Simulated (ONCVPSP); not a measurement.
**Plane-wave convergence, ONCV potential for radium (Ra)**

```json
{
 "Element": "Ra (Z = 88)",
 "Generator": "ONCVPSP 4.0.1",
 "Type": "optimised norm-conserving Vanderbilt (ONCV)",
 "Functional": "PBE",
 "Relativity": "fully relativistic",
 "Frozen core": "[Xe] 4f14 5d10",
 "Valence charge": "10",
 "Reference configuration": "6s2 6p6 7s1.5 (charge +0.5)",
 "Partial waves": "6s+7s: rc 2.65 bohr, ncon 4, nbas 7, qcut 4.9 1/bohr, 3 projectors, debl 0.9 Ha; 6p: rc 2.10 bohr, ncon 4, nbas 7, qcut 3.2 1/bohr, 3 projectors, debl 2.8 Ha; d scattering state at 0.12 Ha: rc 2.10 bohr, ncon 4, nbas 7, qcut 4.1 1/bohr, local",
 "Local potential": "the d channel",
 "Core correction": "Teter function, fcfact 2.5, rcfact 1.15"
}
```

Open shells are filled in proportion to 2j + 1.

In the d channel the program set the typed energies aside and used 0.050 Ha (j = l + 1/2; the other j can differ).

**Question.** For each optimised wave give the share of its norm inside rc, the residual kinetic energy above qcut (Ha) and the cutoffs (Ha) for errors of 10, 1, 0.1 and 0.01 mHa per electron.

**Answer.**

| wave | norm inside rc | residual KE | 10 mHa | 1 mHa | 0.1 mHa | 0.01 mHa |
| --- | --- | --- | --- | --- | --- | --- |
| 6s | 0.948 | 7.1e-07 | 5.8 | 7.9 | 9.4 | 10.8 |
| 7s | 0.076 | 1.4e-06 | 4.6 | 7.4 | 9.3 | 10.9 |
| s projector 3 | 0.171 | 1.2e-05 | 6.6 | 8.9 | 10.7 | 12.2 |
| 6p j=3/2 | 0.512 | 1.3e-02 | 5.6 | 26.1 | 32.7 | 41.4 |
| p projector 2 j=3/2 | 0.106 | 5.5e-02 | 8.2 | 20.4 | 33.8 | 38.7 |
| p projector 3 j=3/2 | 0.111 | 3.1e-01 | 17.2 | 51.3 | 61.1 | 70.5 |
| 6p j=1/2 | 0.662 | 9.7e-03 | 4.5 | 27.2 | 33.6 | 45.7 |
| p projector 2 j=1/2 | 0.121 | 3.4e-02 | 8.6 | 27.2 | 39.2 | 44.8 |
| p projector 3 j=1/2 | 0.136 | 5.0e-01 | 12.5 | 26.6 | 53.2 | 63.0 |
| d projector 1 j=5/2 | 0.240 | 2.3e-03 | 2.8 | 21.6 | 38.4 | 52.8 |
| d projector 1 j=3/2 | 0.263 | 9.4e-04 | 2.8 | 4.6 | 36.6 | 45.5 |

The occupied waves need 27 Ha and 34 Ha for 1 and 0.1 mHa.

The ONCVPSP run behind this needed 9.2 s on one thread (processor not recorded).
